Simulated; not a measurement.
All-electron atom: Bk XXXVII in [Kr] 4d10 4f14 5s1.

Method: scalar-relativistic Kohn-Sham, PBE, spin-polarised, spherical densities, finite nucleus; open shells are filled with parallel spins first (spin-orbit coupling, left out, can overturn this in heavy ions); Fermi nuclear charge, rms radius 5.82 fm (estimated from 0.836 A^(1/3) + 0.57 fm); computed with a radial shooting solver on a logarithmic mesh with Libxc functionals.

Energy parts (Ry):
part                        energy
total                  -62828.3434
kinetic                 75776.3267
electron-nucleus      -155250.4960
Hartree                 17593.1108
exchange-correlation     -947.2849

Orbitals (lengths in bohr, moments of r in powers of bohr; <r^-3> diverges for s and p1/2; r(max) is where P^2 peaks; r(90%) holds 90 % of the orbital's charge):
1s up: occ. 1; eigenvalue (Ry) -9794.124; <r> 0.01260; r(90%) 0.0235; r(max) 0.007360
1s down: occ. 1; eigenvalue (Ry) -9794.085; <r> 0.01260; r(90%) 0.0235; r(max) 0.007360
2s up: occ. 1; eigenvalue (Ry) -1939.352; <r> 0.05283; r(90%) 0.0827; r(max) 0.04443
2s down: occ. 1; eigenvalue (Ry) -1939.329; <r> 0.05283; r(90%) 0.0827; r(max) 0.04443
2p up: occ. 3; eigenvalue (Ry) -1596.454; <r> 0.04997; r(90%) 0.0819; <r^-3> 59760; r(max) 0.03856
2p down: occ. 3; eigenvalue (Ry) -1596.431; <r> 0.04997; r(90%) 0.0819; <r^-3> 59760; r(max) 0.03856
3s up: occ. 1; eigenvalue (Ry) -560.0189; <r> 0.1362; r(90%) 0.200; r(max) 0.1261
3s down: occ. 1; eigenvalue (Ry) -559.9958; <r> 0.1362; r(90%) 0.200; r(max) 0.1261
3p up: occ. 3; eigenvalue (Ry) -465.8444; <r> 0.1416; r(90%) 0.212; <r^-3> 14870; r(max) 0.1301
3p down: occ. 3; eigenvalue (Ry) -465.8213; <r> 0.1416; r(90%) 0.212; <r^-3> 14870; r(max) 0.1301
3d up: occ. 5; eigenvalue (Ry) -390.8638; <r> 0.1291; r(90%) 0.199; <r^-3> 1573; r(max) 0.1066
3d down: occ. 5; eigenvalue (Ry) -390.8409; <r> 0.1291; r(90%) 0.199; <r^-3> 1573; r(max) 0.1066
4s up: occ. 1; eigenvalue (Ry) -206.1050; <r> 0.2909; r(90%) 0.415; r(max) 0.2787
4s down: occ. 1; eigenvalue (Ry) -206.0603; <r> 0.2909; r(90%) 0.415; r(max) 0.2787
4p up: occ. 3; eigenvalue (Ry) -174.9536; <r> 0.3140; r(90%) 0.452; <r^-3> 4139; r(max) 0.2997
4p down: occ. 3; eigenvalue (Ry) -174.8992; <r> 0.3138; r(90%) 0.451; <r^-3> 4142; r(max) 0.2996
4d up: occ. 5; eigenvalue (Ry) -146.0944; <r> 0.3219; r(90%) 0.473; <r^-3> 409.3; r(max) 0.3009
4d down: occ. 5; eigenvalue (Ry) -146.0306; <r> 0.3217; r(90%) 0.472; <r^-3> 409.8; r(max) 0.3009
4f up: occ. 7; eigenvalue (Ry) -116.7195; <r> 0.3079; r(90%) 0.468; <r^-3> 96.05; r(max) 0.2561
4f down: occ. 7; eigenvalue (Ry) -116.6572; <r> 0.3077; r(90%) 0.468; <r^-3> 96.19; r(max) 0.2561
5s up: occ. 1; eigenvalue (Ry) -101.9875; <r> 0.5494; r(90%) 0.765; r(max) 0.5459
5s down: occ. 0; eigenvalue (Ry) -101.7548; <r> 0.5493; r(90%) 0.764; r(max) 0.5457
5p up: occ. 0; eigenvalue (Ry) -90.18106; <r> 0.5949; r(90%) 0.830; <r^-3> 1420; r(max) 0.5938
5p down: occ. 0; eigenvalue (Ry) -89.94770; <r> 0.5948; r(90%) 0.830; <r^-3> 1419; r(max) 0.5939
6s up: occ. 0; eigenvalue (Ry) -61.69584; <r> 0.8904; r(90%) 1.22; r(max) 0.9285
6s down: occ. 0; eigenvalue (Ry) -61.41194; <r> 0.8907; r(90%) 1.22; r(max) 0.9281

The highest occupied level is 5s up at -1387.6 eV. The spin density at the nucleus is 15478 e/bohr^3 (1s 45, 2s 14, 3s 6, 4s -9, 5s 15421). For comparison, the ionisation energy in NIST's Atomic Spectra Database is 1410 eV (theoretical). In exact Kohn-Sham theory the highest level is minus the ionisation energy, but local and semilocal functionals leave it too shallow, through self-interaction and a potential that decays too fast; potentials with the right tail come closer. The electron density at the nucleus is 1.054e+07 e/bohr^3 (large components only). The density falls to 0.001 e/bohr^3 at r = 1.14 bohr.

The run behind this needed 0.22 s on one thread (processor not recorded).
